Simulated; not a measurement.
Mt, configuration [Rn] 5f14 6d7 7s1 6f1 (a chosen configuration; the ground configuration is not known).

All-electron calculation, Dirac Kohn-Sham, Wu-Cohen GGA, spin-unpolarised, spherical densities, finite nucleus; open shells fill j = l - 1/2 first; Fermi nuclear charge, rms radius 6.02 fm (estimated from 0.836 A^(1/3) + 0.57 fm). Program: a radial shooting solver on a logarithmic mesh with Libxc functionals.

Energy parts (eV):
| part | energy |
|---|---|
| total | -1195869.97 |
| kinetic | 1656737.07 |
| electron-nucleus | -3264739.88 |
| Hartree | 430153.74 |
| exchange-correlation | -18020.90 |

Orbitals (lengths in bohr, moments of r in powers of bohr; <r^-3> diverges for s and p1/2; r(90%) holds 90 % of the orbital's charge):
[
 {"orbital": "1s1/2", "occ.": "2", "eigenvalue (eV)": "-177774.6", "<r^2>": "0.0001552", "r(90%)": "0.0196", "<r^-3>": "-"},
 {"orbital": "2s1/2", "occ.": "2", "eigenvalue (eV)": "-35639.67", "<r^2>": "0.002215", "r(90%)": "0.0684", "<r^-3>": "-"},
 {"orbital": "2p1/2", "occ.": "2", "eigenvalue (eV)": "-34690.23", "<r^2>": "0.001442", "r(90%)": "0.0579", "<r^-3>": "-"},
 {"orbital": "2p3/2", "occ.": "4", "eigenvalue (eV)": "-25393.96", "<r^2>": "0.002591", "r(90%)": "0.0751", "<r^-3>": "66690"},
 {"orbital": "3s1/2", "occ.": "2", "eigenvalue (eV)": "-9472.230", "<r^2>": "0.01456", "r(90%)": "0.167", "<r^-3>": "-"},
 {"orbital": "3p1/2", "occ.": "2", "eigenvalue (eV)": "-9008.832", "<r^2>": "0.01276", "r(90%)": "0.159", "<r^-3>": "-"},
 {"orbital": "3p3/2", "occ.": "4", "eigenvalue (eV)": "-6775.845", "<r^2>": "0.01873", "r(90%)": "0.190", "<r^-3>": "17880"},
 {"orbital": "3d3/2", "occ.": "4", "eigenvalue (eV)": "-6045.087", "<r^2>": "0.01375", "r(90%)": "0.168", "<r^-3>": "3234"},
 {"orbital": "3d5/2", "occ.": "6", "eigenvalue (eV)": "-5650.271", "<r^2>": "0.01528", "r(90%)": "0.177", "<r^-3>": "2204"},
 {"orbital": "4s1/2", "occ.": "2", "eigenvalue (eV)": "-2660.761", "<r^2>": "0.06567", "r(90%)": "0.345", "<r^-3>": "-"},
 {"orbital": "4p1/2", "occ.": "2", "eigenvalue (eV)": "-2435.754", "<r^2>": "0.06388", "r(90%)": "0.343", "<r^-3>": "-"},
 {"orbital": "4p3/2", "occ.": "4", "eigenvalue (eV)": "-1806.856", "<r^2>": "0.08824", "r(90%)": "0.402", "<r^-3>": "5170"},
 {"orbital": "4d3/2", "occ.": "4", "eigenvalue (eV)": "-1454.630", "<r^2>": "0.08421", "r(90%)": "0.399", "<r^-3>": "909.8"},
 {"orbital": "4d5/2", "occ.": "6", "eigenvalue (eV)": "-1350.097", "<r^2>": "0.09125", "r(90%)": "0.415", "<r^-3>": "598.4"},
 {"orbital": "4f5/2", "occ.": "6", "eigenvalue (eV)": "-886.9682", "<r^2>": "0.07905", "r(90%)": "0.399", "<r^-3>": "161.2"},
 {"orbital": "4f7/2", "occ.": "8", "eigenvalue (eV)": "-856.5807", "<r^2>": "0.08217", "r(90%)": "0.406", "<r^-3>": "146.8"},
 {"orbital": "5s1/2", "occ.": "2", "eigenvalue (eV)": "-670.1708", "<r^2>": "0.2572", "r(90%)": "0.675", "<r^-3>": "-"},
 {"orbital": "5p1/2", "occ.": "2", "eigenvalue (eV)": "-571.2665", "<r^2>": "0.2682", "r(90%)": "0.693", "<r^-3>": "-"},
 {"orbital": "5p3/2", "occ.": "4", "eigenvalue (eV)": "-395.4273", "<r^2>": "0.3687", "r(90%)": "0.812", "<r^-3>": "1437"},
 {"orbital": "5d3/2", "occ.": "4", "eigenvalue (eV)": "-250.9377", "<r^2>": "0.4231", "r(90%)": "0.882", "<r^-3>": "225.5"},
 {"orbital": "5d5/2", "occ.": "6", "eigenvalue (eV)": "-225.6646", "<r^2>": "0.4603", "r(90%)": "0.920", "<r^-3>": "145.0"},
 {"orbital": "5f5/2", "occ.": "6", "eigenvalue (eV)": "-58.1705", "<r^2>": "0.6919", "r(90%)": "1.17", "<r^-3>": "27.10"},
 {"orbital": "5f7/2", "occ.": "8", "eigenvalue (eV)": "-53.2570", "<r^2>": "0.7287", "r(90%)": "1.20", "<r^-3>": "24.13"},
 {"orbital": "6s1/2", "occ.": "2", "eigenvalue (eV)": "-117.2989", "<r^2>": "1.122", "r(90%)": "1.42", "<r^-3>": "-"},
 {"orbital": "6p1/2", "occ.": "2", "eigenvalue (eV)": "-83.4867", "<r^2>": "1.312", "r(90%)": "1.54", "<r^-3>": "-"},
 {"orbital": "6p3/2", "occ.": "4", "eigenvalue (eV)": "-50.1117", "<r^2>": "1.985", "r(90%)": "1.91", "<r^-3>": "251.6"},
 {"orbital": "6d3/2", "occ.": "4", "eigenvalue (eV)": "-13.5983", "<r^2>": "3.933", "r(90%)": "2.80", "<r^-3>": "21.66"},
 {"orbital": "6d5/2", "occ.": "3", "eigenvalue (eV)": "-11.2976", "<r^2>": "4.595", "r(90%)": "3.03", "<r^-3>": "12.68"},
 {"orbital": "6f5/2", "occ.": "1", "eigenvalue (eV)": "-0.4249", "<r^2>": "328.3", "r(90%)": "23.9", "<r^-3>": "0.0005505"},
 {"orbital": "7s1/2", "occ.": "1", "eigenvalue (eV)": "-13.8892", "<r^2>": "7.385", "r(90%)": "3.71", "<r^-3>": "-"}
]

The highest occupied level is 6f5/2 at -0.425 eV. The density falls to 0.001 e/bohr^3 at r = 4.18 bohr. The electron density at the nucleus is 2.672e+07 e/bohr^3. Summed over all electrons, <r^2> = 397.9 bohr^2, which gives a Langevin (diamagnetic) susceptibility term of -315 x 10^-6 cm^3/mol.

Empty levels of this run are not shown, since the potential may be unsettled where no density lies.

The run behind this took 0.68 s on one thread (processor not recorded).
